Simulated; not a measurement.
One composition, many first guesses: C2H6GaN, drawn as C/N=[CH]\[GaH2]. Multiplicity 1 throughout.

Atoms are numbered as in this geometry, which each start damages in one way:

```xyz
10

C     -1.2490    -0.3348     0.2861
N     -0.9438     1.0224    -0.1406
C      0.2609     1.2803    -0.4174
Ga     1.6180    -0.2279    -0.2326
H     -0.8782    -0.4923     1.3115
H     -0.6949    -1.0882    -0.3386
H     -2.3228    -0.5215     0.1901
H      0.6726     2.2032    -0.7424
H      2.2171    -0.3519     1.1783
H      1.3200    -1.4893    -1.0944
```
Charge 0, spin multiplicity 1.

The numbers are results of PBE0/def2-TZVP, restricted as run, not measurements.

|  | start | first stationary point | final structure | point group | ΔE (kcal/mol) |
|---|---|---|---|---|---|
| A | all coordinates scaled by 0.85 | minimum | same bonds | Cs | 0.0 |
| B | bond N2-C3 stretched by 0.5 A | minimum | same bonds | Cs | 0.0 |
| C | positions of C3 and Ga4 exchanged | minimum | [H][Ga]1[CH2][N]1C | Cs | 8.4 |
| D | all coordinates scaled by 1.40 | minimum | same bonds | Cs | 0.0 |
| E | positions of C1 and N2 exchanged | minimum | lost C–H, C–H, C–H, N–C; formed C–C, N–H, N–H, N–H (bonds: 1 C–C, 1 C–Ga, 1 C–H, 1 C–N, 2 Ga–H, 3 H–N) | Cs | 49.2 |
| F | bond C1-H7 stretched by 1.4 A | minimum | same bonds | Cs | 0.0 |

ΔE is the electronic energy of the final structure above the lowest one found. Bonds are judged by distance (1.2 times the sum of covalent radii, 1.32 for bridging hydrogen, 1.5 where pieces are held stiffly; atoms across a flat four-ring of two O, N, S or halogen bridges, and doubly bridged s-block atoms, are not joined). An optimiser finds the nearest stationary point, so a lower structure may exist.
A, B, D, F: The multiplicity was held at 1; other spin states were not compared, and one may lie lower.
